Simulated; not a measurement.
Reactions of C₂H₆ClNSi (`N=C([SiH3])CCl`).

Calculated with an electronic-structure code (gas phase, PBE0-D4/def2-TZVP geometries, no zero-point term in ΔE). CCSD(T)/CBS is the MP2 limit (def2-TZVPP, def2-QZVPP) plus CCSD(T) − MP2 in def2-TZVPP, frozen cores. This one scheme is used for every species. DFT in def2-TZVPP. For Ge, Mg outer-core shells are correlated without core-valence functions, which leaves a few kJ/mol of doubt a bond. Scalar relativity is left out up to krypton. One conformer a species, not always the lowest.

```csv
reaction,PBE0-D4 (kJ/mol),CCSD(T)/CBS(def2) (kJ/mol)
`N=C([SiH3])CCl` + `BNCC` → `BN([SiH3])CC` + `N=CCCl`,-40,-47
`N=C([SiH3])CCl` + `BCl` → `ClBCCl` + `N=C[SiH3]`,-19,-19
`N=C([SiH3])CCl` + H₂O → `N=C(O)[SiH3]` + `CCl`,-22,-10
`N=C([SiH3])CCl` + `N[SiH2][SiH2]Cl` → `[SiH3]N[SiH2][SiH2]Cl` + `N=CCCl`,-63,-66
`N=C([SiH3])CCl` + `C[O][Mg][OH]` → `C[O][Mg][O][SiH3]` + `N=CCCl`,-127,-138
`N=C([SiH3])CCl` + `C=CCCl` → `C=C([SiH3])CCl` + `N=CCCl`,-10,-10
`N=C([SiH3])CCl` + `[CH3][Al]([F])[SH]` → `[CH3][Al]([F])[S][SiH3]` + `N=CCCl`,-76,-73
`N=C([SiH3])CCl` + `[SiH3][GeH3]` → `ClC[SiH2][GeH3]` + `N=C[SiH3]`,0,-5
```

Largest T1 diagnostic: 0.014, for `N=C(O)[SiH3]`.

Wall times of runs on species here (3 to 15 atoms): PBE0-D4/def2-TZVPP single point (20 runs), 0.2 to 10 s each; PBE0-D4/def2-TZVP vibrational analysis (16 runs), 0.8 s to 7.2 min each. They ran on 2 to 4 threads of various AMD EPYC, Arm Neoverse and Intel Xeon processors (where recorded). Some hosts were shared, so the times are rough. The program was a development build.
